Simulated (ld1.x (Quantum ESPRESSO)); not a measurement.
# Which change was made? (At, TM)

ld1.x (Quantum ESPRESSO) 7.5 input, shortened:

```
&input
   title='At', zed=85., rel=2, dft='PBE', iswitch=3,
   config='[Xe] 4f14 5d10 6s2 6p4 6d-2', rel_dist='average'
 /
 &inputp
   pseudotype=2, tm=.true., lloc=0,
   nlcc=.false.
 /
3
6P  2  1   4.00   0.00  1.80  1.80  0.0
6D  3  2  -2.00   0.30  1.65  1.65  0.0
6S  1  0   2.00   0.00  1.40  1.40  0.0
 &test
   configts(1)='6s2 6p4'
 /
```

Open shells are filled in proportion to 2j + 1 (rel_dist='average').

Cutoffs, loose and tight: the cutoffs (Ry, on a coarse ladder) from which the occupation-weighted sum of valence levels, in a spherical-Bessel basis at the reference potential, stays within 10 and 1 mRy of its value at 400 Ry. They do not see the model core or the augmentation charge, which bear on the density cutoff. Test errors are all-electron minus pseudo excitation energies from the reference, over the configurations 6s2 6p5; 6s2 6p3; 6s2 6p2; 6s2 6p5.3; 6s1 6p6; 6s1 6p5; 6s2 6p1; variants that change the core or the reference have their own tests.

The base gives: outcome: generated; cutoff, loose: 70 Ry; cutoff, tight: 180 Ry; bound ghosts: d3/2, d5/2; largest test error (meV): +42.

**Question.** After one change the result is: outcome: generated; cutoff, loose: 70 Ry; cutoff, tight: 180 Ry; bound ghosts: d3/2, s, d5/2, p3/2, p1/2; largest test error (meV): -40. Which change was it?
A. wave 6s (bound): rc 1.40 bohr becomes 6s (bound): rc 1.16 bohr
B. core correction a·sin(br)/r model core inside 1.34 bohr
C. local potential all-electron potential smoothed inside 1.40 bohr (lloc = -1)
D. wave 6d channel at 0.3 Ry: rc 1.65 bohr becomes 6d channel at 0.3 Ry: rc 2.40 bohr
E. wave 6p (bound): rc 1.80 bohr becomes 6p (bound): rc 1.66 bohr

**Answer.** C. The others give: core correction a·sin(br)/r model core inside 1.34 bohr → outcome: generated; cutoff, loose: 70 Ry; cutoff, tight: 180 Ry; bound ghosts: d3/2, d5/2; largest test error (meV): -186 | wave 6d channel at 0.3 Ry: rc 1.65 bohr becomes 6d channel at 0.3 Ry: rc 2.40 bohr → outcome: generated; cutoff, loose: 70 Ry; cutoff, tight: 180 Ry; bound ghosts: none; largest test error (meV): +42 | wave 6s (bound): rc 1.40 bohr becomes 6s (bound): rc 1.16 bohr → outcome: generated, misses its reference levels by 0.17 eV; bound ghosts: p3/2, p1/2, d3/2, d5/2, s (extra level of the local part); largest test error (meV): +274 | wave 6p (bound): rc 1.80 bohr becomes 6p (bound): rc 1.66 bohr → outcome: generated; cutoff, loose: 100 Ry; cutoff, tight: 180 Ry; bound ghosts: p3/2, p1/2, d3/2, d5/2; largest test error (meV): +34.

Cost: 6 timed runs behind this took 2.1 to 3.1 s of wall time each (median 2.2 s), on one thread (processor not recorded).
